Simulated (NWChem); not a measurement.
```tsv
	SMILES	formula	geometry optimised at
A	[I][Sb]([I])[I]	SbI3	PBE0/def2-SVP
B	[I][Al]([I])[I]	AlI3	PBE0/def2-SVP
C	[I][Bi]([I])[I]	BiI3	PBE0/def2-SVP
D	[Cl][K]	KCl	PBE0/def2-SVP
```

Rank by lowest singlet excitation energy, lowest first, as NWChem gives it at PBE0/def2-SVPD, TDA; def2 core potentials past Kr.

C (3.25 eV), A (3.53 eV), D (3.89 eV), B (4.54 eV)
